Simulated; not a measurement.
Reactions of `N=CC=S`.

Isolated molecules relaxed with PBE0-D4/def2-TZVP; ΔE leaves out vibrations. CBS: MP2 limit from def2 TZ/QZ plus the TZ coupled-cluster correction, frozen cores. This one scheme is used for every species. DFT in def2-TZVPP. For Ge outer-core shells are correlated without core-valence functions, which leaves a few kJ/mol of doubt a bond. Scalar relativity is left out up to krypton. One conformer a species, not always the lowest.

```json
{"reaction": "`N=CC=S` + `O[SiH2]O` → `O[SiH2]OC=S` + `C=N`", "B2PLYP (eV)": "0.26", "PBE-D4 (eV)": "0.23"}
{"reaction": "`N=CC=S` + `[SH][GeH3]` → `N=[CH][GeH2][SH]` + `C=S`", "B2PLYP (eV)": "0.19", "PBE-D4 (eV)": "0.25"}
{"reaction": "`N=CC=S` + `OC=S` → `S=COC=S` + `C=N`", "B2PLYP (eV)": "0.31", "PBE-D4 (eV)": "0.33"}
{"reaction": "`N=CC=S` + `NBCl` → `N=CNBCl` + `C=S`", "B2PLYP (eV)": "0.33", "PBE-D4 (eV)": "0.34"}
```

(1) Give the CCSD(T)/CBS values in the same order. (Estimate.)

Largest T1 diagnostic: 0.018, for `S=COC=S`.

Answers

(1) The calculation gave: 0.34, 0.14, 0.39, 0.34 eV.

Wall-clock times of runs on species here: PBE0-D4/def2-TZVP vibrational analysis (10 runs), 11 s to 3 min each. They ran on 2 to 4 threads of various AMD EPYC, Arm Neoverse and Intel Xeon processors (where recorded). Some shared hosts; development build.
